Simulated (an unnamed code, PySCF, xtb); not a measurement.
Breaking the Al1–H2 bond in AlH5O2 (SMILES O.[OH][AlH2]) (multiplicity 1 held, fragments rigid). Energies count from the point at 1.584 Å.
Geometry at that point (charge 0, multiplicity 1):
```xyz
8

Al     0.6369    -0.3381    -0.2165
H      1.1816    -1.6142     0.5474
H      1.6371     0.6731    -0.9246
O     -0.9788    -0.4324    -0.8683
H     -1.4064    -1.2539    -1.1093
O     -0.1270     0.9155     1.1627
H     -1.0434     0.9007     0.8291
H      0.1975     1.8242     1.1170
```

| level | energy at R = 5.068 Å (kJ/mol) | cost |
|---|---|---|
| GFN2-xTB | 449.7 | - |
| R-HF/3-21G | 679.8 | - |
| R-HF/6-31G* | 665.8 | - |
| U-HF/6-31G* | 306.5 | - |
| R-HF/cc-pV(T+d)Z | 621.8 | - |
| R-PBE/cc-pV(T+d)Z | 439.2 | ×1 |
| U-PBE/cc-pV(T+d)Z | 357.9 | - |
| R-r2SCAN/cc-pV(T+d)Z | 475.8 | ×2 |
| U-r2SCAN/cc-pV(T+d)Z | 364.6 | - |
| R-B3LYP/6-31G* | 500.5 | - |
| R-B3LYP/cc-pV(T+d)Z | 484.5 | ×0.7 |
| U-B3LYP/cc-pV(T+d)Z | 379.1 | - |
| R-wB97X-V/cc-pV(T+d)Z | 584.4 | ×2 |
| U-wB97X-V/cc-pV(T+d)Z | 389.2 | - |
| R-MP2/6-31G* | 493.3 | - |
| R-MP2/cc-pV(T+d)Z | 522.1 | - |
| R-SCS-MP2/cc-pV(T+d)Z | 505.1 | - |
| R-CCSD/cc-pV(T+d)Z | 416.0 | - |
| R-CCSD(T)/cc-pV(T+d)Z | 320.7 | ×20 |
| CASSCF(2,2)/cc-pV(T+d)Z | 338.3 | - |
| SC-NEVPT2 on CASSCF(2,2)/cc-pV(T+d)Z | 363.4 | - |
| FIC-NEVPT4(SD) on CASSCF(2,2)/cc-pV(T+d)Z | 380.6 | - |
| FIC-MRCISD on CASSCF(2,2)/cc-pV(T+d)Z | 373.2 | - |
| FIC-MRCISD+Q on CASSCF(2,2)/cc-pV(T+d)Z | 382.5 | - |

The rows run from 306.5 (U-HF/6-31G*) to 679.8 kJ/mol (R-HF/3-21G). In cc-pV(T+d)Z the value moves R-HF 621.8, R-MP2 522.1, R-CCSD 416.0, R-CCSD(T) 320.7, a shift of -301.1 from R-HF to R-CCSD(T). At this distance restricted coupled cluster fails: R-CCSD ends too high and R-CCSD(T) falls too low (the NEVPT and MRCI rows give 363.4 to 382.5), so neither value is the bond's true energy. The 4 U-functionals in cc-pV(T+d)Z without D3 or D4 span 31.4, from U-PBE to U-wB97X-V.

R- and RO- levels are restricted; in cc, def2 and unpolarised 6-31G sets they are followed outwards from rest. U- levels take the lowest unrestricted solution at each point, which mixes spins at long bonds. Active spaces are followed from a long bond inwards. Curves can end on different states.

Correlated levels freeze the cores. Rows in 3-21G, 6-31G* carry no dispersion term and start afresh at each structure (6-31G* with six Cartesian d functions). MP2/6-31G* freezes PySCF's default core.

Doubts at one or more of the structures used: a restricted determinant that unrestricted orbitals would lower (R-HF/3-21G, R-HF/6-31G*, R-HF/cc-pV(T+d)Z, R-PBE/cc-pV(T+d)Z, R-r2SCAN/cc-pV(T+d)Z, R-B3LYP/6-31G*, R-B3LYP/cc-pV(T+d)Z, R-wB97X-V/cc-pV(T+d)Z, R-MP2/6-31G*, R-MP2/cc-pV(T+d)Z, R-SCS-MP2/cc-pV(T+d)Z, R-CCSD/cc-pV(T+d)Z, R-CCSD(T)/cc-pV(T+d)Z); a spin-contaminated determinant (U-HF/6-31G*, U-PBE/cc-pV(T+d)Z, U-r2SCAN/cc-pV(T+d)Z, U-B3LYP/cc-pV(T+d)Z, U-wB97X-V/cc-pV(T+d)Z); other coupled-cluster roots lie near (R-CCSD/cc-pV(T+d)Z, R-CCSD(T)/cc-pV(T+d)Z); T1 above 0.05 (R-CCSD/cc-pV(T+d)Z, R-CCSD(T)/cc-pV(T+d)Z).

Programs: unnamed code; PySCF for 3-21G rows, 6-31G* rows; xtb for the GFN methods.  The GFN methods have no spin term and hold the electronic entropy of 300 K.

Costs are rough ratios of core time to R-PBE/cc-pV(T+d)Z (about 7 s over the structures, on one shared machine); a dash marks a level with no comparable run of its own.
